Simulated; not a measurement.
`C[N](C)[Ga]([OH])[Cl]` + `O[SiH]` → `[OH][Ga]([OH])[Cl]` + `CN(C)[SiH]`  (redistribution)

Isolated molecules relaxed with PBE0-D4/def2-TZVP; ΔE leaves out vibrations. CCSD(T)/CBS is the MP2 limit (def2-TZVPP, def2-QZVPP) plus CCSD(T) − MP2 in def2-TZVPP, frozen cores. This one scheme is used for every species. DFT in def2-TZVPP. For Ga outer-core shells are correlated without core-valence functions, which leaves a few kJ/mol of doubt a bond. Scalar relativity is left out up to krypton. Each species was taken in one conformer, which may not be the lowest.

```json
{"level": "ωB97X-V", "ΔE (kcal/mol)": "-2.1"}
{"level": "MP2/def2-QZVPP", "ΔE (kcal/mol)": "-2.5"}
```

Task: What does CCSD(T)/CBS give? (Best estimate.)

Result: The calculation gave: -1.8 kcal/mol. The listed levels differ from it by -0.3, -0.7 kcal/mol.

Largest T1 diagnostic among the species: 0.016.

In def2-TZVPP, CCSD(T) changes the Hartree–Fock value by −1.1 kcal/mol (the triples alone add −0.6 kcal/mol) and MP2 changes it by −1.5 kcal/mol.

CCSD(T)/CBS has its own doubt, a few kJ/mol and more with outer-core shells, so smaller differences from it don't rank the levels.

Wall-clock times of runs on species here: PBE0-D4/def2-TZVP vibrational analysis (3 runs), 6 to 84 s each. They ran on 2 to 4 threads of Arm Neoverse V2 (where recorded). Some shared hosts; development build.
